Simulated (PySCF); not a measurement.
Vertical excitations of a molecule C₃H₉FOSi from PySCF 2.14.0 with TDA-ωB97X/def2-SVPD, as energy in eV (oscillator strength): 6.68 (0.004), 7.49 (0.053), 8.23 (0.031), 8.34 (0.006), 8.48 (0.063), 8.67 (0.016). Lowest triplet (TDA): 6.32 eV. Geometry optimised at PBE0-D3(BJ)/def2-SVP. One conformer was computed; it need not be the lowest.

Problem. Which structure fits?
A) CC[Si](C)(O)F
B) CCOC[SiH2]F
C) C[C@@H](F)[C@@H](O)[SiH3]
D) CC[C@@H](F)[SiH2]O

Solution. B, CCOC[SiH2]F
